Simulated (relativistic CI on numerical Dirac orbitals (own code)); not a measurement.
# Calculated levels, Ra LXXX

Calculated at this level of theory: Dirac-Coulomb-Breit CI, orbitals from a KLI potential per configuration, model QED, unscaled Slater integrals (own radial code, finite nucleus).

Configuration list (outside the closed core 1s2): 2s²2p⁵, 2s2p⁶, 2s²2p⁴3s, 2p⁶3s, 2s²2p⁴3p, 2p⁶3p, 2s²2p⁴3d, 2p⁶3d, 2s2p⁵3s, 2s2p⁵3p, 2s2p⁵3d, 2s²2p⁴4s, 2s²2p⁴4p, 2s²2p⁴4d, 2s²2p⁴4f, 2s²2p³3s². Levels of other configurations are missing.

```csv
No.,Configuration,Term,J,E (10³ cm⁻¹),%,Next component (%),Landé g
41,2s2p⁵3p,²D,3/2,128944,59,20 ⁴D,0.965
42,2s²2p⁴3p,⁴D°,5/2,130807,55,31 ⁴P°,1.389
43,2s²2p⁴3p,²P°,1/2,130853,38,28 ⁴P°,1.514
44,2s²2p⁴3p,²D°,3/2,130868,54,23 ⁴P°,1.173
45,2s²2p⁴3p,²F°,7/2,130935,67,33 ⁴D°,1.194
46,2s²2p⁴3p,²P°,3/2,131017,40,29 ²D°,1.320
47,2s²2p⁴3p,²D°,5/2,131069,69,14 ²F°,1.163
48,2s²2p⁴3p,²P°,1/2,131643,87,8 ⁴D°,0.594
49,2s²2p⁴3d,⁴D,1/2,132220,81,16 ²P,0.160
50,2s²2p⁴3d,⁴F,3/2,132328,38,29 ⁴D,0.881
51,2s²2p⁴3d,⁴F,5/2,132366,57,23 ²F,0.995
52,2s²2p⁴3d,²G,7/2,132401,60,24 ²F,0.966
53,2s²2p⁴3d,⁴P,1/2,132594,35,35 ²P,1.688
54,2s²2p⁴3d,²F,5/2,132611,47,32 ²D,1.043
55,2s²2p⁴3d,²D,3/2,132664,36,32 ²P,1.166
56,2s²2p⁴3d,⁴D,7/2,133873,45,40 ⁴F,1.283
57,2s²2p⁴3d,²P,3/2,134013,47,21 ⁴P,1.286
58,2s²2p⁴3d,²F,5/2,134015,46,29 ⁴P,1.145
59,2s²2p⁴3d,²G,9/2,134031,67,33 ⁴F,1.147
60,2s²2p⁴3d,²D,5/2,134135,61,22 ⁴P,1.216
61,2s²2p⁴3d,²F,7/2,134195,73,13 ⁴F,1.125
62,2s²2p⁴3d,²D,3/2,134422,63,23 ²P,0.910
63,2s²2p⁴3d,²P,1/2,134471,61,35 ²S,1.191
64,2s2p⁵3p,⁴D,7/2,135234,99,1 2s²2p⁴3d ⁴D,1.386
65,2s2p⁵3p,²P,3/2,135316,56,30 ⁴S,1.436
66,2s2p⁵3p,⁴P,5/2,135381,57,39 ²D,1.390
67,2s2p⁵3p,²P,1/2,135612,46,43 ²S,1.243
68,2s2p⁵3p,²D,5/2,136170,70,20 ⁴D,1.243
69,2s2p⁵3p,²P,3/2,136246,53,29 ²D,1.239
70,2s2p⁵3p,²S,1/2,136558,57,22 ²P,1.756
71,2s2p⁵3d,⁴P°,1/2,136653,86,12 ⁴D°,2.223
72,2s2p⁵3d,²F°,7/2,136739,49,43 ⁴F°,1.164
73,2s2p⁵3d,⁴P°,3/2,136742,48,39 ⁴D°,1.360
74,2s2p⁵3d,⁴D°,5/2,136799,43,24 ⁴F°,1.198
75,2s2p⁵3d,²F°,5/2,137611,66,15 ⁴F°,0.932
76,2s2p⁵3d,²P°,1/2,137613,72,26 ⁴D°,0.515
77,2s2p⁵3d,²D°,3/2,137681,56,16 ⁴F°,0.877
78,2s2p⁵3d,⁴F°,9/2,138249,100,,1.297
79,2s²2p⁴4s,⁴P,5/2,138317,67,32 ²D,1.426
80,2s²2p⁴4s,²P,3/2,138353,56,33 ²D,1.146
81,2s2p⁵3d,²D°,5/2,138456,47,31 ⁴P°,1.281
82,2s2p⁵3d,⁴D°,7/2,138460,59,33 ²F°,1.284
83,2s2p⁵3d,²D°,3/2,138627,44,38 ²P°,1.122
84,2s2p⁵3d,²P°,1/2,138859,79,14 ⁴D°,0.744
85,2s²2p⁴4p,⁴P°,3/2,138917,30,26 ²P°,1.415
86,2s²2p⁴4p,²D°,5/2,138921,37,26 ⁴D°,1.160
87,2s²2p⁴4s,²S,1/2,138989,66,23 ⁴P,1.986
88,2s2p⁵3d,²F°,7/2,139258,72,16 ⁴F°,1.165
89,2s2p⁵3d,²D°,5/2,139346,60,21 ²F°,1.151
90,2s2p⁵3d,²P°,3/2,139472,66,15 ²D°,1.240
91,2s²2p⁴4p,²P°,1/2,139576,74,19 ⁴D°,0.650
92,2s²2p⁴4p,⁴D°,7/2,141883,67,33 ²F°,1.301
93,2s²2p⁴4p,²D°,5/2,141886,52,39 ⁴P°,1.298
94,2s²2p⁴4p,²P°,1/2,141891,51,38 ²S°,1.248
95,2s²2p⁴4p,²P°,3/2,142074,52,25 ²D°,1.291
96,2s²2p⁴4d,²F,7/2,142442,39,29 ²G,1.074
97,2s²2p⁴4d,⁴D,3/2,142446,29,28 ²D,1.180
98,2s²2p⁴4d,⁴D,5/2,142447,31,28 ²F,1.118
99,2s²2p⁴4d,⁴P,1/2,142460,53,24 ²P,1.725
100,2s²2p⁴4p,²P°,3/2,142582,69,10 ⁴D°,1.322
101,2s²2p⁴4d,²D,3/2,143098,73,14 ⁴F,0.815
102,2s²2p⁴4d,⁴F,9/2,143131,67,33 ²G,1.232
103,2s²2p⁴4d,²F,7/2,143132,50,40 ⁴D,1.227
104,2s²2p⁴4d,²P,1/2,143185,64,21 ²S,1.119
105,2s²2p⁴4d,²D,5/2,143273,54,18 ⁴P,1.206
106,2s²2p⁴4d,²P,3/2,143281,49,30 ²D,1.179
107,2s²2p⁴4f,²G°,9/2,143438,40,31 ²H°,1.041
108,2s²2p⁴4f,²G°,7/2,143448,35,25 ⁴F°,1.030
109,2s²2p⁴4f,²F°,5/2,143454,36,33 ⁴F°,0.996
110,2s²2p⁴4f,⁴D°,3/2,143462,43,33 ²D°,0.900
```

Energies count from the lowest computed level; ° marks odd parity.

The mean weight of the leading LS term, summed over parents, in these 70 levels is 56 %, and that of the leading jj configuration (from the same eigenvectors) 99 %, so jj coupling describes them better and the LS labels are nominal.

At this charge energies of transitions that change n are usually good to better than 1 %, and those within a shell (Δn = 0) to a few per cent.

LS names give the leading component of a level, which can be under half, so a name can repeat, a term be missing and a line seem to break the LS rules.

Cost: the calculation behind this took 0.45 s of wall time on one thread (processor not recorded).
